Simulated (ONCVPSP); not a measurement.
## Building the ONCV potential for zirconium (PBEsol, non-relativistic).

zirconium (Zr), optimised norm-conserving Vanderbilt (ONCV), made with ONCVPSP 4.0.1 (PBEsol, non-relativistic). Core [Ar] 3d10, reference 4s2 4p6 4d2 5s1.5 (charge +0.5). Waves: 4s+5s: rc 2.40 bohr, ncon 3, nbas 7, qcut 5.6 1/bohr, 2 projectors; 4p: rc 1.40 bohr, ncon 4, nbas 9, qcut 7.1 1/bohr, 3 projectors, debl 3 Ha; 4d: rc 1.70 bohr, ncon 4, nbas 7, qcut 6 1/bohr, 3 projectors, debl 2 Ha; f scattering state at 0.05 Ha: rc 1.90 bohr, ncon 4, nbas 9, qcut 5.9 1/bohr, 3 projectors, debl 3.8 Ha. Local part: polynomial inside 1.20 bohr (lpopt 5, dvloc0 6 Ha). Core correction: Teter function, fcfact 6, rcfact 1.7.

All-electron outer shells of the reference configuration (PBEsol, non-relativistic, ld1.x):

| shell | level (eV) | outermost node (bohr) | outermost maximum (bohr) |
| --- | --- | --- | --- |
| 3d | -181.00 | – | 0.35 |
| 4s | -55.33 | 0.56 | 1.10 |
| 4p | -35.37 | 0.57 | 1.19 |
| 4d | -7.02 | 0.58 | 1.57 |
| 5s | -6.93 | 1.50 | 3.15 |

Calculated quality:

```
Cutoffs needed             : 22 Ha and 40 Ha (the cutoffs (Ha) at which the residual kinetic energy of the hardest occupied pseudo-wave falls to 1 and 0.1 mHa per electron) The cutoffs count occupied waves only; projector 2 of the f channel, the hardest unoccupied one, needs 109 Ha at the loose tolerance.
Ghost test                 : no bound ghost flagged; no localised positive-energy state flagged
Largest excitation error   : -6.7 meV (all-electron minus pseudo) for 4s2 4p6 4d2 5s0, out of 4 test configurations
rms error of d²Exc/dni dnj : 3.35 mHa without and 4.51 mHa with the model core
```

Generation and tests took about 6.8 s on one core of a shared server CPU.
